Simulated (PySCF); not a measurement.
Match the calculated data to a structure.

All candidates are C5H12N2Si.

- Valence photoelectron: vertical ionisation energy: 8.47 eV [ΔSCF wB97X-D/def2-SVPD]
- Polarisability: 100.3 au [wB97X-D/def2-SVPD]
- Rotational structure: rotational constants A, B, C: 4.366, 0.865, 0.775 GHz [PBE0-D3(BJ)/def2-SVP]
- Triplet: lowest triplet excitation (Tamm–Dancoff): 4.64 eV [TDA wB97X-D/def2-SVPD]
- 13C NMR: chemical shifts (computed TMS as zero) by class: 181.2 (1 C), 46.0 (1 C), 45.3 (1 C), 44.7 (1 C), 30.3 (1 C) ppm [GIAO HF/pcSseg-1]
- 1H NMR: chemical shifts (computed TMS as zero) by class: 9.18 (1 H), 7.28 (1 H), 4.18 (3 H), 3.04 (1 H), 2.78 (1 H), 2.37 (1 H), 2.17 (1 H), 2.00 (1 H), 1.71 (1 H), 1.26 (1 H) ppm [GIAO HF/pcSseg-1]
- UV, strongest line: among the 10 lowest singlet transitions: S6 at 7.10 eV (175 nm, f = 0.051) [TDDFT wB97X-D/def2-SVPD]

The electronic properties come from PySCF, for the isolated species, density fitting. Levels stand in brackets. The structure is a single PBE0-D3(BJ)/def2-SVP conformer in the gas phase; no vibrational or solvent corrections. NMR values are class means; diastereotopic atoms form classes of their own.

Task: Which candidate is it?
A. `C=N[C@@H]1CCN([SiH3])C1`
B. `[H]/N=C\[C@@H]1CCN([SiH3])C1`
C. `C=CCN([SiH3])/N=C/C`
D. `C1CN(C2CC2)[SiH2]N1`

Result: B. It is `[H]/N=C\[C@@H]1CCN([SiH3])C1`. Numbering: `[H]/[N:1]=[CH:2]\[C@@H:3]1[CH2:4][CH2:5][N:6]([SiH3:7])[CH2:8]1`. Its formula, C5H12N2Si, gives 2 degrees of unsaturation: 1 ring and 1 π bond in the structure found. 5 carbons fall into 5 classes; from least to most shielded: imine carbon [C2] (181.2 ppm), ring sp3 carbon bound to nitrogen [C8] (46.0 ppm), sp3 CH carbon [C3] (45.3 ppm), ring sp3 carbon bound to nitrogen [C5] (44.7 ppm), ring CH2 carbon [C4] (30.3 ppm). Hydrogen classes from least to most shielded: 1 H on an imine nitrogen, N1 (9.18 ppm), 1 H on an imine carbon, C2 (7.28 ppm), 3 H on an SiH3 silicon, Si7 (4.18 ppm), 1 H on an sp3 carbon bound to nitrogen, C8 (3.04 ppm), 1 H on an sp3 carbon bound to nitrogen, C5 (2.78 ppm), 1 H on an sp3 carbon bound to nitrogen, C5 (2.37 ppm), 1 H on an sp3 carbon bound to nitrogen, C8 (2.17 ppm), 1 H on an sp3 CH carbon, C3 (2.00 ppm), 1 H on a ring CH2 carbon, C4 (1.71 ppm), 1 H on a ring CH2 carbon, C4 (1.26 ppm). The first electron is taken from the HOMO, whose largest Löwdin shares are 0.53 on the silicon-bound nitrogen, 0.08 on each of 2 atoms of one kind (sp3 carbon bound to nitrogen) and 0.08 on the SiH3 silicon. The optimised geometry has point group C1 and is an asymmetric top.

The others, at the same levels:
- `C=CCN([SiH3])/N=C/C` fails: its computed vertical ionisation energy is 7.90 eV (against 8.47 eV), lowest triplet excitation (Tamm–Dancoff) is 3.79 eV (against 4.64 eV) and strongest line among the 10 lowest singlet transitions is S1 at 5.51 eV (225 nm, f = 0.290) (against S6 at 7.10 eV).
- `C=N[C@@H]1CCN([SiH3])C1` fails: its computed 13C shifts are 154.8 (1 C), 66.4 (1 C), 52.3 (1 C), 44.3 (1 C), 35.7 (1 C) ppm, 1H shifts are 7.18 (1 H), 7.02 (1 H), 4.17 (3 H), 3.06 (1 H), 2.94 (1 H), 2.79 (1 H), 2.68 (1 H), 2.35 (1 H), 1.80 (1 H), 1.37 (1 H) ppm and vertical ionisation energy is 8.23 eV (against 8.47 eV).
- `C1CN(C2CC2)[SiH2]N1` fails: its computed vertical ionisation energy is 7.96 eV (against 8.47 eV), lowest triplet excitation (Tamm–Dancoff) is 5.78 eV (against 4.64 eV) and strongest line among the 10 lowest singlet transitions is S4 at 6.71 eV (185 nm, f = 0.016) (against S6 at 7.10 eV).

Each candidate is one conformer, not necessarily the lowest. Dipoles, sizes and rotational constants follow the conformer. The torsions of the flexible species, by atom-mapped SMILES:
- `[CH2:1]=[CH:2][CH2:3][N:4]([SiH3:5])/[N:6]=[CH:7]/[CH3:8]`: C1–C2–C3–N4 -123°, C2–C3–N4–Si5 80°, C3–N4–N6–C7 171°

The conformers of `[H]/N=C\[C@@H]1CCN([SiH3])C1`, `C=N[C@@H]1CCN([SiH3])C1` and `C1CN(C2CC2)[SiH2]N1` aren't listed.

Wall time of the runs with 20 atoms in the input: HF/pcSseg-1 NMR shielding (2 runs), 16 to 34 s each; PBE0-D3(BJ)/def2-SVP geometry optimisation, 2.9 min; TDDFT wB97X-D/def2-SVPD (4 runs), 2.4 to 10 min each. They ran on one thread of various Arm Neoverse and Intel Xeon processors. The times give a sense of scale, and aren't a controlled comparison. The hosts were shared with other jobs, which can slow a run.
